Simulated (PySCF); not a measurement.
## Excitation energy of Po by level of theory

Po [Xe] 4f14 5d10 6s2 6p4 (3P) → Po [Xe] 4f14 5d10 6s1 6p5 (3P), as a difference of total energies. All numbers are calculated (PySCF 2.14, the spin-free X2C one-electron Hamiltonian (Gaussian nucleus), in aug-cc-pwCVTZ-DK3). Correlated levels: valence: [Xe] 4f14 5d10 frozen; valence and next inner shell: [Kr] 4d10 4f14 frozen. The calculations carry no spin-orbit coupling.

```csv
method,excitation energy (eV)
UHF,11.890
LDA,11.356
PBE,11.258
PBE0,11.459
r2SCAN,11.417
MP2 (valence),11.163
SCS-MP2 (valence),11.055
MP2 (valence and next inner shell),11.297
SCS-MP2 (valence and next inner shell),11.144
```

How much does correlation contribute at MP2 (valence and next inner shell)?

11.297 − (11.890) = -0.593 eV, measured against UHF.

Spin-orbit coupling is strong in these open shells (close to jj coupling). The scalar numbers leave it out and a first-order estimate fails, so it can dominate the gap to the real levels.

The upper state lies above the first ionisation limit, where it may autoionise and the basis confines it.
